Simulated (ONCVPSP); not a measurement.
## tantalum: ONCV pseudisation with PBEsol, scalar-relativistic reference atom.

```
Element                 : tantalum (Ta)
Generator               : ONCVPSP 4.0.1
Type                    : optimised norm-conserving Vanderbilt (ONCV)
Functional              : PBEsol
Relativity              : scalar-relativistic
Frozen core             : [Kr] 4d10 4f14 5s2
Valence charge          : 11
Reference configuration : 5p6 5d3 6s1 (charge +1)
Partial waves           : 6s: rc 2.65 bohr, ncon 4, nbas 7, qcut 2.8 1/bohr, 3 projectors, debl 1.8 Ha; 5p: rc 1.35 bohr, ncon 4, nbas 7, qcut 5.2 1/bohr, 3 projectors, debl 3.7 Ha; 5d: rc 2.80 bohr, ncon 4, nbas 7, qcut 4.4 1/bohr, 2 projectors, debl 3.3 Ha
Local potential         : polynomial inside 0.95 bohr (lpopt 5, dvloc0 0 Ha)
Core correction         : polynomial model core, fcfact 0.3
```

All-electron outer shells of the reference configuration (PBEsol, scalar-relativistic, ld1.x):

| shell | level (eV) | outermost node (bohr) | outermost maximum (bohr) |
| --- | --- | --- | --- |
| 5p | -46.66 | 0.58 | 1.13 |
| 4f | -31.96 | – | 0.44 |
| 6s | -11.66 | 1.32 | 2.68 |
| 5d | -10.53 | 0.65 | 1.56 |

**Question.** Does this generation succeed?

**Answer.** No. ONCVPSP 4.0.1 stopped with "ERROR pspot: first pseudo wave function has node, program will stop": the optimised pseudo-wave of the first projector has a node, so the radial equation cannot be inverted for a potential. It happened in the s channel.

Time and hardware: the ONCVPSP run behind this lasted 0.54 s of wall time on one thread (processor not recorded).
